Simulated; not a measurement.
**Interaction energy ladder**

The pair of F⁻ (SMILES [F-], atom 1) and C3H6 (SMILES C1CC1, atoms 2–10), both closed shells, in one local arrangement (a lower one may exist), relaxed at PBE0-D4/def2-TZVPD:

F1  (1.069, 0.174, -2.737)
C2  (-0.453, 0.434, -0.360)
C3  (0.449, 0.358, 0.834)
C4  (-0.375, -0.833, 0.436)
H5  (-1.359, 1.025, -0.253)
H6  (0.051, 0.417, -1.355)
H7  (0.173, 0.876, 1.748)
H8  (1.514, 0.328, 0.634)
H9  (0.133, -1.669, -0.032)
H10  (-1.202, -1.110, 1.085)
(Å)

Basis: def2-TZVPPD, with def2-QZVPPD for the basis limit; cores frozen in the correlated methods. B3LYP uses VWN-RPA correlation. Extrapolation: Hartree–Fock as exp(−7.88 √X), correlation as X^−2.97. Interaction energies count from these two fragments, frozen as in the pair, with the counterpoise correction; negative means bound.

**Question.** What is the interaction energy by CCSD(T) at an estimated basis limit (MP2 extrapolated from triple and quadruple zeta, plus CCSD(T) − MP2 in triple zeta)? (To be estimated.)

**Answer.** The calculation gives: -11.01 kcal/mol. Hartree–Fock alone gives -7.74 kcal/mol at the basis limit. It counts from the two fragments frozen as in the pair.

The same quantity by other methods in triple zeta, and each one's difference from that estimate:
| method | E_int (kcal/mol) | difference |
| --- | --- | --- |
| PBE-D4 | -11.99 | -0.98 |
| revPBE-D4 | -11.20 | -0.19 |
| BLYP-D4 | -10.89 | 0.12 |
| r2SCAN-D4 | -12.02 | -1.01 |
| B97M-V | -11.35 | -0.34 |
| PBE0-D4 | -11.85 | -0.84 |
| B3LYP-D4 | -11.20 | -0.19 |
| HSE06-D4 | -11.86 | -0.85 |
| wB97X-V | -10.59 | 0.42 |
| wB97M-V | -10.89 | 0.12 |
| B2PLYP | -10.04 | 0.97 |
| HF | -7.66 | 3.35 |
| MP2 | -10.03 | 0.98 |
| CCSD | -9.79 | 1.22 |
| CCSD(T) | -10.29 | 0.72 |
Differences are method less estimate.

**Question.** Which atoms make the shortest contact between the fragments?

**Answer.** F1 and H6, 1.73 Å apart.

Energy to bend the free fragments (PBE0-D4 minima) into their shapes in the pair, CCSD(T)/def2-TZVPPD: C3H6 0.81 kcal/mol. This must be added to the interaction energy to get the binding energy from relaxed fragments.

Basis-set superposition shift (counterpoise-corrected less uncorrected): CCSD(T) 0.82; MP2 0.80; HF 0.04; PBE0-D4 0.06; wB97M-V 0.05 kcal/mol.

No T1 diagnostic of these runs exceeds 0.023.

For scale, one of the runs: CCSD(T)/def2-TZVPPD, 253 basis functions, launched by `dft run in.yaml --threads 4 --pin off --events-out ev --progress --plain --max-ram 9574MiB`. Hardware: 4 CPU threads of an Arm Neoverse V2, shared host. Wall time 110 s; peak host memory 5.9 GiB.
